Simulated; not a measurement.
Results at the PBE0-D4/def2-TZVP geometry: size of the dipole moment (ωB97M-V/def2-TZVPP) 2.82 D; zero-point energy (PBE0-D4/def2-TZVP) 82.7 kJ/mol; size of the dipole moment (PBE/def2-TZVPP) 2.76 D.

Each molecule was computed in one conformer, which needn't be the lowest.

(1) Which molecule gave them?
A. `[CH3][SbH]`•
B. `[CH3][GeH2]`•
C. `N[Si](F)F`•
D. `C=C[SiH2][O]`•

## Answers

(1) C. The others give `C=C[SiH2][O]`•: 2.31, 160.7, 2.64; `[CH3][GeH2]`•: 0.78, 131.7, 0.87; `[CH3][SbH]`•: 0.68, 109.2, 0.76.

Wall times of runs on species here: PBE0-D4/def2-TZVP vibrational analysis (4 runs), 55 to 92 s each. They ran on 2 to 4 threads of AMD EPYC 7R13 or Arm Neoverse V1 (where recorded). Some shared hosts; development build.
